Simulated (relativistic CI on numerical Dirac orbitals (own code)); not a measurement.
**No⁴⁺: 6p photoemission**

Computed with this model: Dirac-Coulomb-Breit CI, separate exchange-only KLI orbitals for each configuration, model QED (radiative potential, 1s self-energy scaled to tabulated hydrogen-like ionisation energies), multiplet model of photoemission in the sudden approximation, unscaled Slater integrals; configurations [Rn] 5f12 → [Xe] 4f14 5d10 5f12 6s2 6p5; 300 K; Lorentzian 1.12 eV and Gaussian 0.5 eV FWHM. Energies are those of the free ion, without screening or charge transfer. The energies are binding energies and can lie tens of eV above those of solids. S is read from ⟨S²⟩ = S(S + 1).

free ion: ground-state S = 0.98, centroid 77.63 eV. Peaks (eV, height): 70.2 (100), 72.6 (26), 91.6 (48).

Strongest unbroadened transitions for free ion:

```
Energy (eV)  Relative strength
      70.04              100.0
      70.13               82.1
      70.45               12.7
      70.47               49.6
      70.65               20.2
      72.22                0.8
      72.39                1.2
      72.57               39.9
      72.96                4.4
      73.26                2.2
      73.81                6.1
      74.02                4.6
      75.13                1.7
      91.04               74.6
      91.87               86.8
      92.34                0.1
      92.96                0.2
      96.04                0.3
```
